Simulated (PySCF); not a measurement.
Correlation energy of Rf⁸⁸⁺ (rutherfordium, charge +88)

[Ne] 3s2 3p4, high-spin 3P determinant. Calculation: PySCF 2.14, in an even-tempered Gaussian basis (16 s from 34 bohr⁻², ratio 2.5; 13 p from 44 bohr⁻², ratio 2.5; 4 d from 170 bohr⁻², ratio 2.7; 4 f from 260 bohr⁻², ratio 2.7); the spin-free X2C one-electron Hamiltonian (Gaussian nucleus). Frozen: 1s2; 14 electrons correlated; the 18 highest virtual orbitals of each spin left out.

| level | correlation energy (mhartree) |
| --- | --- |
| CCSD | -693.68 |
| (T) | -0.25 |
| CCSD(T) | -693.93 |

Diagnostics: T1 = 0.00010, D1 = 0.0004, largest double amplitude 0.009.

Spin-orbit coupling is strong in this species (close to jj coupling), so the high-spin LS determinant is a model state, not a physical level.

Cost of the coupled-cluster step: roughly 24 core-seconds, for 14 correlated electrons.

Iterations:

```
CC2 = 0
CCSD nocc = (np.int64(8), np.int64(6)), nmo = (84, 84)
frozen orbitals [[0, 85, 86, 87, 88, 89, 90, 91, 92, 93, 94, 95, 96, 97, 98, 99, 100, 101, 102], [0, 85, 86, 87, 88, 89, 90, 91, 92, 93, 94, 95, 96, 97, 98, 99, 100, 101, 102]]
max_cycle = 100
direct = 0
conv_tol = 1e-08
conv_tol_normt = 1e-06
diis_space = 8
diis_start_cycle = 0
Init t2, MP2 energy = -0.687440840251787
Init E_corr(UCCSD) = -0.687440840251787
cycle = 1  E_corr(UCCSD) = -0.693119341667239  dE = -0.00567850142  norm(t1,t2) = 0.00171553
cycle = 2  E_corr(UCCSD) = -0.693635387783658  dE = -0.000516046116  norm(t1,t2) = 0.000148266
cycle = 3  E_corr(UCCSD) = -0.693678811533499  dE = -4.34237498e-05  norm(t1,t2) = 1.38471e-05
cycle = 4  E_corr(UCCSD) = -0.69367863904087  dE = 1.72492629e-07  norm(t1,t2) = 2.77688e-07
cycle = 5  E_corr(UCCSD) = -0.693678638155836  dE = 8.85034379e-10  norm(t1,t2) = 3.50311e-09
UCCSD converged
E(UCCSD) = -27584.6380825227  E_corr = -0.6936786381558355
UCCSD(T) correction = -0.000252569784186504
```

At this charge the one-electron X2C treatment keeps the bare 1/r₁₂, with no two-electron picture change or Breit term. The effect here is smaller than on the frozen 1s shell; and a scalar Hamiltonian misses the large spin-orbit splitting of the p shells, which matters for ns² → np² pairs.

Spin-orbit coupling is strong in this species, so the high-spin LS determinant is a model state.
